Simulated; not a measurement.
Ionisation ladder of mendelevium, from Md I to Md XXII. Each ion is in the ground configuration listed by NIST, and IE = E(next ion) - E(this ion). Calculated with a radial shooting solver on a logarithmic mesh with Libxc functionals: scalar-relativistic Kohn-Sham, PBE, spin-polarised, spherical densities, finite nucleus; open shells are filled with parallel spins first (spin-orbit coupling, left out, can overturn this in heavy ions); Fermi nuclear charge, rms radius 5.89 fm (estimated from 0.836 A^(1/3) + 0.57 fm).

Md I: configuration [Rn] 5f13 7s2; E (hartree) -35608.4165; IE, Delta-SCF (eV) 6.580; -e(HOMO) (eV) 4.055; HOMO 7s down; IE, NIST (eV) 6.6; kind semi-emp.; error (eV) 0.000
Md II: configuration [Rn] 5f13 7s1; E (hartree) -35608.1747; IE, Delta-SCF (eV) 12.960; -e(HOMO) (eV) 10.006; HOMO 7s up; IE, NIST (eV) 12.4; kind semi-emp.; error (eV) +0.560
Md III: configuration [Rn] 5f13; E (hartree) -35607.6984; IE, Delta-SCF (eV) 27.509; -e(HOMO) (eV) 20.040; HOMO 5f down; IE, NIST (eV) 24.3; kind semi-emp.; error (eV) +3.209
Md IV: configuration [Rn] 5f12; E (hartree) -35606.6875; IE, Delta-SCF (eV) 43.399; -e(HOMO) (eV) 35.158; HOMO 5f down; IE, NIST (eV) 40.0; kind semi-emp.; error (eV) +3.399
Md V: configuration [Rn] 5f11; E (hartree) -35605.0926; IE, Delta-SCF (eV) 60.631; -e(HOMO) (eV) 51.761; HOMO 5f down; IE, NIST (eV) 54; kind theory; error (eV) +6.531
Md VI: configuration [Rn] 5f10; E (hartree) -35602.8644; IE, Delta-SCF (eV) 79.002; -e(HOMO) (eV) 69.590; HOMO 5f down; IE, NIST (eV) 76; kind theory; error (eV) +3.002
Md VII: configuration [Rn] 5f9; E (hartree) -35599.9612; IE, Delta-SCF (eV) 98.377; -e(HOMO) (eV) 88.485; HOMO 5f down; IE, NIST (eV) 96; kind theory; error (eV) +2.377
Md VIII: configuration [Rn] 5f8; E (hartree) -35596.3459; IE, Delta-SCF (eV) 118.65; -e(HOMO) (eV) 108.33; HOMO 5f down; IE, NIST (eV) 115; kind theory; error (eV) +3.6
Md IX: configuration [Rn] 5f7; E (hartree) -35591.9855; IE, Delta-SCF (eV) 145.48; -e(HOMO) (eV) 133.74; HOMO 6p down; IE, NIST (eV) 144; kind theory; error (eV) +1.6
Md X: configuration [Rn] 5f6; E (hartree) -35586.6393; IE, Delta-SCF (eV) 167.86; -e(HOMO) (eV) 152.34; HOMO 6p down; IE, NIST (eV) 162; kind theory; error (eV) +5.9
Md XI: configuration [Rn] 5f5; E (hartree) -35580.4705; IE, Delta-SCF (eV) 190.98; -e(HOMO) (eV) 171.51; HOMO 6p down; IE, NIST (eV) 187; kind theory; error (eV) +4.0
Md XII: configuration [Rn] 5f4; E (hartree) -35573.4520; IE, Delta-SCF (eV) 164.18; -e(HOMO) (eV) 191.24; HOMO 6p down; IE, NIST (eV) 215; kind theory; error (eV) -50.8
Md XIII: configuration [Hg] 5f7 6p2; E (hartree) -35567.4184; IE, Delta-SCF (eV) 222.97; -e(HOMO) (eV) 205.69; HOMO 6p up; IE, NIST (eV) 240; kind theory; error (eV) -17.0
Md XIV: configuration [Hg] 5f6 6p2; E (hartree) -35559.2245; IE, Delta-SCF (eV) 234.24; -e(HOMO) (eV) 225.63; HOMO 6p up; IE, NIST (eV) 260; kind theory; error (eV) -25.8
Md XV: configuration [Hg] 5f6 6p1; E (hartree) -35550.6163; IE, Delta-SCF (eV) 251.95; -e(HOMO) (eV) 243.27; HOMO 6p up; IE, NIST (eV) 282; kind theory; error (eV) -30.1
Md XVI: configuration [Hg] 5f6; E (hartree) -35541.3574; IE, Delta-SCF (eV) 288.95; -e(HOMO) (eV) 276.14; HOMO 5f up; IE, NIST (eV) 307; kind theory; error (eV) -18.1
Md XVII: configuration [Hg] 5f5; E (hartree) -35530.7388; IE, Delta-SCF (eV) 315.05; -e(HOMO) (eV) 301.94; HOMO 5f up; IE, NIST (eV) 334; kind theory; error (eV) -19.0
Md XVIII: configuration [Hg] 5f4; E (hartree) -35519.1609; IE, Delta-SCF (eV) 341.75; -e(HOMO) (eV) 328.36; HOMO 5f up; IE, NIST (eV) 360; kind theory; error (eV) -18.3
Md XIX: configuration [Hg] 5f3; E (hartree) -35506.6020; IE, Delta-SCF (eV) 369.02; -e(HOMO) (eV) 355.35; HOMO 5f up; IE, NIST (eV) 386; kind theory; error (eV) -17.0
Md XX: configuration [Hg] 5f2; E (hartree) -35493.0408; IE, Delta-SCF (eV) 396.84; -e(HOMO) (eV) 382.91; HOMO 5f up; IE, NIST (eV) 412; kind theory; error (eV) -15.2
Md XXI: configuration [Hg] 5f1; E (hartree) -35478.4572; IE, Delta-SCF (eV) 425.19; -e(HOMO) (eV) 411.01; HOMO 5f up; IE, NIST (eV) 438; kind theory; error (eV) -12.8
Md XXII: configuration [Hg]; E (hartree) -35462.8319; IE, Delta-SCF (eV) 468.68; -e(HOMO) (eV) 458.03; HOMO 6s; IE, NIST (eV) 462; kind theory; error (eV) +6.7

Reference values: NIST Atomic Spectra Database (exp. = measured, semi-emp. = semi-empirical, theory = theoretical value adopted there). Errors are taken from the NIST values before rounding. The ionisation energy per charge of the ion left behind rises most, in proportion, at Md III ([Rn] 5f13), from 6.480 to 9.170 eV. Against the entries that are not theoretical the mean signed error is +6.6 % and the largest +13.2 %. Open shells are spherical and high-spin; term and fine-structure splittings are not resolved. Spin-orbit splitting is averaged out at the scalar-relativistic level. Where the value falls from one ion to the next, the NIST configurations are not the lowest of this model.

Run times: 23 timed runs behind this took 0.27 to 0.36 s of wall time each (median 0.3 s), on one thread (processor not recorded).
